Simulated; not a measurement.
Total energies of `CO[SiH2][GeH3]`.

```xyz
12

C    -1.714   -0.296   -0.986
O    -1.208   -0.886    0.189
Si    0.402   -0.992    0.513
Ge    1.436    1.152    0.707
H    -2.800   -0.400   -0.979
H    -1.468    0.771   -1.039
H    -1.322   -0.788   -1.884
H     0.513   -1.737    1.790
H     1.101   -1.750   -0.567
H     1.336    1.954   -0.604
H     2.931    0.981    1.034
H     0.794    1.992    1.824
```

Total charge 0; spin multiplicity 1. Correlated methods include outer-core shells of Ge, which these sets cover unevenly. Scalar relativity is left out up to krypton. Geometry: relaxed with PBE0-D4/def2-TZVP. It is one conformer, not always the lowest. Basis def2-TZVPP.

RPA on PBE orbitals: Hartree–Fock energy of these orbitals -2481.70342 Eh, correlation -1.35328 Eh (frozen core).

```json
{"functional": "revPBE", "energy without D4 (Eh)": "-2484.45215", "D4 term (kJ/mol)": "-66.7"}
{"functional": "BLYP", "energy without D4 (Eh)": "-2484.71908", "D4 term (kJ/mol)": "-50.2"}
{"functional": "B97M-V", "energy without D4 (Eh)": "-2484.23411", "D4 term (kJ/mol)": "–"}
{"functional": "PBE0", "energy without D4 (Eh)": "-2484.19591", "D4 term (kJ/mol)": "-19.8"}
{"functional": "B3LYP", "energy without D4 (Eh)": "-2484.79381", "D4 term (kJ/mol)": "-37.4"}
{"functional": "HSE06 (plane-wave form)", "energy without D4 (Eh)": "-2484.18316", "D4 term (kJ/mol)": "-18.6"}
{"functional": "BHLYP", "energy without D4 (Eh)": "-2484.63267", "D4 term (kJ/mol)": "-30.0"}
{"functional": "CAM-B3LYP", "energy without D4 (Eh)": "-2484.79476", "D4 term (kJ/mol)": "-20.3"}
{"functional": "ωB97M-V", "energy without D4 (Eh)": "-2484.51348", "D4 term (kJ/mol)": "–"}
{"functional": "PBE-QIDH", "energy without D4 (Eh)": "-2483.77025", "D4 term (kJ/mol)": "–"}
```

Q: Give the same for LDA (SPW92), PBE, r2SCAN, r2SCANh, r2SCAN0, LC-ωPBE, ωB97X-V, B2PLYP. (Estimate.)

A: the program gave:
| functional | energy without D4 (Eh) | D4 term (kJ/mol) |
| --- | --- | --- |
| LDA (SPW92) | -2479.42990 | – |
| PBE | -2484.09906 | -23.2 |
| r2SCAN | -2484.61533 | -5.8 |
| r2SCANh | -2484.60025 | -6.2 |
| r2SCAN0 | -2484.57913 | -6.9 |
| LC-ωPBE | -2484.28911 | – |
| ωB97X-V | -2484.44461 | – |
| B2PLYP | -2484.13321 | – |

B3LYP takes the VWN-RPA correlation (the form of Gaussian; ORCA's B3LYP/G). HSE06 is the plane-wave form, built on full-range PBE exchange. The double hybrids freeze the cores in their second-order part.

LC-ωPBE has ω = 0.4 bohr⁻¹.

Wall-clock times of runs on this molecule (12 atoms): LC-wPBE/def2-TZVPP single point, 3 s; PBE0-D4/def2-TZVPP single point, 3.7 s; wB97X-V/def2-TZVPP single point, 9.5 s; wB97M-V/def2-TZVPP single point, 14 s; PBE0-D4/def2-TZVP relaxation, 44 s; PBE0-D4/def2-TZVP vibrational analysis, 2.8 min. They ran on 4 threads of Arm Neoverse V1. The hosts were shared, and the program was a development build.
